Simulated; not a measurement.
`CO[AsH][SiH3]` + `N=C1OCO1` → `N=C1OC([SiH3])O1` + `CO[AsH2]`  (formal exchange of groups at the Si–As bond)

Calculated with an electronic-structure code (gas phase, PBE0-D4/def2-TZVP geometries, no zero-point term in ΔE). CCSD(T)/CBS is the MP2 limit (def2-TZVPP, def2-QZVPP) plus CCSD(T) − MP2 in def2-TZVPP, frozen cores. Functionals use def2-TZVPP. B3LYP here is the variant with VWN-RPA as its local correlation; programs differ in this. For As outer-core shells are correlated without core-valence functions, which leaves a few kJ/mol of doubt a bond. Scalar relativity is left out up to krypton. Each species was taken in one conformer, which may not be the lowest.

`CO[AsH][SiH3]`:

Cartesian coordinates in Å:
```
C -1.930 -0.223 1.048
O -0.651 -0.433 0.496
As 0.266 1.076 0.101
Si 2.079 -0.127 -0.845
H -2.303 -1.192 1.385
H -2.631 0.180 0.306
H -1.904 0.459 1.907
H -0.334 1.323 -1.294
H 2.872 -0.743 0.248
H 1.608 -1.177 -1.781
H 2.929 0.857 -1.569
```

`N=C1OCO1`:

Cartesian coordinates in Å:
```
N 1.807 0.355 0.724
C 0.688 0.098 0.262
O 0.240 -1.048 -0.323
C -1.012 -0.391 -0.479
O -0.496 0.784 0.139
H 1.864 1.294 1.102
H -1.810 -0.858 0.101
H -1.280 -0.235 -1.526
```

`N=C1OC([SiH3])O1`:

```xyz
11

N     1.290    1.910   -1.540
C     0.505    1.230   -0.864
O     0.318    1.226    0.484
C    -0.669    0.203    0.275
Si   -0.217   -1.478    1.059
O    -0.429    0.267   -1.143
H     1.221    1.709   -2.531
H    -1.671    0.576    0.515
H    -1.203   -2.481    0.586
H     1.156   -1.826    0.626
H    -0.301   -1.334    2.533
```

`CO[AsH2]`:

```xyz
8

C     0.777    0.441    0.462
O    -0.122   -0.550    0.897
As   -1.393   -1.086   -0.234
H     0.257    1.373    0.207
H     1.345    0.112   -0.417
H     1.474    0.639    1.279
H    -0.502   -1.237   -1.479
H    -1.835    0.307   -0.714
```

```csv
level,ΔE (kJ/mol),difference from CCSD(T)/CBS
PBE-D4,41.6,4.1
r2SCAN-D4,39.8,2.3
ωB97M-V,34.5,-3.0
r2SCAN,40.0,2.5
B3LYP,38.0,0.5
MP2/def2-TZVPP,38.3,0.8
SCS-MP2/def2-TZVPP,36.3,-1.2
CCSD/def2-TZVPP,37.2,-0.3
CCSD(T)/def2-TZVPP,36.5,-1.0
MP2/CBS(def2),39.3,1.8
CCSD(T)/CBS,37.5,0
```

Largest T1 diagnostic among the species: 0.015.

CCSD(T)/CBS has its own doubt, a few kJ/mol and more with outer-core shells, so smaller differences from it don't rank the levels.

Wall times of runs on species here (8 to 11 atoms): PBE-D4/def2-TZVPP single point (4 runs), 1.4 to 5.5 s each on 2 to 4 threads; r2SCAN-D4/def2-TZVPP single point (4 runs), 2.4 to 9.6 s each on 2 to 4 threads; B97M-V/def2-TZVPP single point (3 runs), 4.4 to 16 s each on 2 threads; MP2/def2-QZVPP single point (4 runs), 5.5 to 28 s each on 2 to 4 threads, plus one NVIDIA H100 GPU for one of the runs; PBE0-D4/def2-TZVP relaxation (4 runs), 13 s to 2.6 min each on 2 to 4 threads; PBE0-D4/def2-TZVP vibrational analysis (3 runs), 62 s to 13 min each on 2 threads. They ran on Arm Neoverse V1 or Intel Xeon Platinum 8581C (where recorded). Some hosts and some GPUs were shared with other jobs. The program was a development build.
